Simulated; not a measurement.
Compare A (`OB([SiH3])C(F)Cl`) with its isomer B (`FCB(Cl)O[SiH3]`).

Calculated with an electronic-structure code (gas phase, PBE0-D4/def2-TZVP geometries, no zero-point term in ΔE). CBS: MP2 limit from def2 TZ/QZ plus the TZ coupled-cluster correction, frozen cores. Functionals use def2-TZVPP. Each species was taken in one conformer, which may not be the lowest.

A:

```xyz
11

O    -0.2197   -0.5755   -1.7667
B     0.0028   -0.1903   -0.4941
Si   -0.5204    1.6780    0.1008
C     0.6692   -1.2089    0.5354
F     1.2611   -0.5939    1.5969
Cl   -0.7244   -2.1782    1.1158
H     0.0471   -1.4768   -1.9792
H     0.7106    2.5108    0.2078
H    -1.1725    1.6455    1.4366
H    -1.4387    2.3175   -0.8783
H     1.3848   -1.9284    0.1250
```

B:

```xyz
11

F    -0.927    2.323    0.864
C    -1.489    1.437   -0.036
B    -0.601    0.162   -0.273
Cl   -1.238   -1.045   -1.416
O     0.569   -0.027    0.337
Si    1.709   -1.241    0.294
H    -2.480    1.144    0.334
H    -1.658    1.962   -0.985
H     2.785   -0.819    1.216
H     1.098   -2.511    0.751
H     2.231   -1.383   -1.086
```

Problem. Which is lower in electronic energy at CCSD(T)/CBS, and by how much? (Best estimate.)

Solution. Computed: B, by 258.0 kJ/mol.

Problem. Give E(B) − E(A) in kJ/mol with PBE-D4, B2PLYP, ωB97M-V, r2SCAN-D4, MP2/def2-TZVPP, HF/def2-TZVPP, PBE0-D4. (Best estimate.)

Solution. The program gave: PBE-D4 -227.1, B2PLYP -261.4, ωB97M-V -256.9, r2SCAN-D4 -251.5, MP2/def2-TZVPP -267.9, HF/def2-TZVPP -290.1, PBE0-D4 -242.3. None reverses the order clearly.

Largest T1 diagnostic: 0.013.

From PBE to PBE0 (25 % exact exchange), in def2-TZVPP and without D4, E(B) − E(A) moves by −15.2 kJ/mol. In def2-TZVPP, CCSD(T) changes the Hartree–Fock value by +34.1 kJ/mol (the triples alone add +5.8 kJ/mol) and MP2 changes it by +22.2 kJ/mol.

Wall-clock times of runs on species here (11 atoms): PBE-D4/def2-TZVPP single point (2 runs), 2.5 to 2.9 s each; PBE0-D4/def2-TZVPP single point (2 runs), 3.2 to 4.1 s each; r2SCAN-D4/def2-TZVPP single point (2 runs), 4.9 to 5.5 s each; wB97M-V/def2-TZVPP single point (2 runs), 12 to 13 s each; PBE0-D4/def2-TZVP relaxation (2 runs), 33 to 48 s each; CCSD(T)/def2-TZVPP single point (2 runs), 3.9 to 4.5 min each. They ran on 4 threads of Arm Neoverse V2. The hosts were shared, so the times are rough. The program was a development build.
